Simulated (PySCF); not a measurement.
## [AuN2]-, singlet: molecular constants

These are results of PySCF, PBE0, basis Au def2-TZVPD with ECP60, N def2-TZVPD (scalar-relativistic core potentials, no spin–orbit coupling, density fitting), not measurements.

The structure is a minimum.

Coordinates in bohr (charge -1 multiplicity 1):
```
Au    0.0000    0.0000    0.0000
N     0.0000    0.0000    3.3285
N     0.0000    0.0000   -3.3285
```

| Quantity | Value |
| --- | --- |
| Point group | D∞h |
| Bond lengths | Au–N 1.761 Å (×2) |
| Bond angles | N–Au–N 180.0° |
| Entropy at 298.15 K and 1 bar | 258.4 J/(mol K) |
| Rotational symmetry number | 2 |
| Rotational constants | 0.194 cm⁻¹ |
| Lowest empty level | 2.29 eV |
| Zero-point energy | 13.4 kJ/mol |
| Highest occupied level | -1.80 eV |
| Enthalpy at 298.15 K above 0 K | 12.12 kJ/mol |
| Dipole moment about the centre of mass | 0.00 D |
| Heat capacity Cp at 298.15 K | 48.5 J/(mol K) |
| Principal quadrupole moments (Buckingham, traceless) about the centre of mass | -17.95, 8.98, 8.98 D Å |
| Principal polarisabilities | 46.3, 46.3, 103.7 bohr³ |

Harmonic modes (masses in u: Au 196.967, N 14.003):
| symmetry | ω (cm⁻¹) | IR (km/mol, summed over degenerate members) | μ (u) |
| --- | --- | --- | --- |
| πu | 169 | 24.2 | 15.83 |
| σg+ | 936 | 0.0 | 14.00 |
| σu+ | 968 | 160 | 15.83 |

In D∞h the vibrations span πu + σg+ + σu+. The σg+ mode carries no infrared intensity, as symmetry demands. With a centre of inversion only u modes can be infrared active and only g modes Raman active.

Charges (e); Mulliken and Löwdin values are unreliable with diffuse functions:
```json
{"atom": "Au1", "Mulliken": "-0.29", "Löwdin": "0.39", "polar tensor": "0.16", "Mayer order to Au1": "–"}
{"atom": "N2,3", "Mulliken": "-0.36", "Löwdin": "-0.70", "polar tensor": "-0.58", "Mayer order to Au1": "1.57"}
```
Other Mayer orders above 0.3: N–N 1.08.

Mulliken populations on Au1 (electrons outside its core potential): s 3.80, p 6.75, d 8.69, f 0.05.

Other isomers or separated fragments may lie lower. The lowest empty level of this anion is unbound, so it and the gap depend on the basis. At the minimum of this search the closed-shell solution is unstable towards spin polarisation, so a lower open-shell solution exists. No spin–orbit coupling is included, which matters more the heavier the element.

The final relaxation and frequency run took roughly 50 core-seconds on a shared host.
